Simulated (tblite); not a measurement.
C7H11FOSi.
SMILES with atom numbers: `[CH2:1]=[C:2]([CH3:3])[C@@H:4]1[C:5](=[CH2:6])[C@@H:7]1[O:8][SiH2:9][F:10]` (hydrogens: H11, H12 on C1; H13, H14, H15 on C3; H16 on C4; H17, H18 on C6; H19 on C7; H20, H21 on Si9)

Computed geometry: GFN2-xTB, gas phase.

Question: Give the optimised bond lengths and angles.

Answer: 
```json
{"bond": "C1=C2", "length (pm)": "132.5"}
{"bond": "C2–C3", "length (pm)": "149.8"}
{"bond": "C2–C4", "length (pm)": "148.6"}
{"bond": "C4–C5", "length (pm)": "147.0"}
{"bond": "C5=C6", "length (pm)": "130.8"}
{"bond": "C5–C7", "length (pm)": "146.8"}
{"bond": "C7–O8", "length (pm)": "137.2"}
{"bond": "O8–Si9", "length (pm)": "160.7"}
{"bond": "Si9–F10", "length (pm)": "160.2"}
{"bond": "C4–C7", "length (pm)": "153.5"}
{"bond": "C1–H11", "length (pm)": "107.6"}
{"bond": "C1–H12", "length (pm)": "107.6"}
{"bond": "C3–H13, C3–H14, C3–H15", "length (pm)": "108.9"}
{"bond": "C4–H16", "length (pm)": "108.6"}
{"bond": "C6–H17", "length (pm)": "107.8"}
{"bond": "C6–H18", "length (pm)": "107.9"}
{"bond": "C7–H19", "length (pm)": "108.8"}
{"bond": "Si9–H20", "length (pm)": "145.3"}
{"bond": "Si9–H21", "length (pm)": "145.2"}
```

Bonds in one row agree within 1 pm and their mean is given. A selection of angles:
```json
{"angle": "C1–C2–C3", "degrees": "123.2"}
{"angle": "C1–C2–C4", "degrees": "122.6"}
{"angle": "C3–C2–C4", "degrees": "114.2"}
{"angle": "C2–C4–C5", "degrees": "121.7"}
{"angle": "C2–C4–C7", "degrees": "121.0"}
{"angle": "C5–C4–C7", "degrees": "58.4"}
{"angle": "C4–C5–C6", "degrees": "149.0"}
{"angle": "C4–C5–C7", "degrees": "63.0"}
{"angle": "C6–C5–C7", "degrees": "147.7"}
{"angle": "C5–C7–O8", "degrees": "122.6"}
{"angle": "C4–C7–C5", "degrees": "58.6"}
{"angle": "C4–C7–O8", "degrees": "123.4"}
{"angle": "C7–O8–Si9", "degrees": "136.4"}
{"angle": "O8–Si9–F10", "degrees": "99.8"}
```

Dihedral angles: C1–C2–C4–C5 -17° (synperiplanar); C2–C4–C5–C6 64° (synclinal); C4–C5–C7–O8 112° (anticlinal); C5–C7–O8–Si9 -34° (synclinal); C7–O8–Si9–F10 164° (antiperiplanar); C2–C4–C7–C5 110° (anticlinal).

Si9 (fluorine-bound silicon) is distorted tetrahedral (angles from 99.8° to 116.0°). Of the pairs four or more bonds apart, C2···Si9 is among the closest relative to their van der Waals radii: 3.32 Å, 87 % of the sum of Bondi's values. The 3-membered ring C4–C5–C7 has internal angles of 58.4° to 63.0°. The C–C distances run from 1.308 Å (C5=C6, drawn double) to 1.535 Å (C4–C7, drawn single), a spread of 0.227 Å.

Point group: C1 (no symmetry element, even within 0.4 Å). Its GFN2-xTB frequencies are all real (lowest 54 cm⁻¹). One conformer, not necessarily the lowest. 3 starts were optimised and ended at 0.00, 0.59 and 1.68 kcal/mol (GFN2-xTB); the lowest of these is shown.

Hardware: Arm Neoverse N1, one thread, no GPU (shared host). Cost: 3.2 s wall. That covers the optimisation of the geometry.
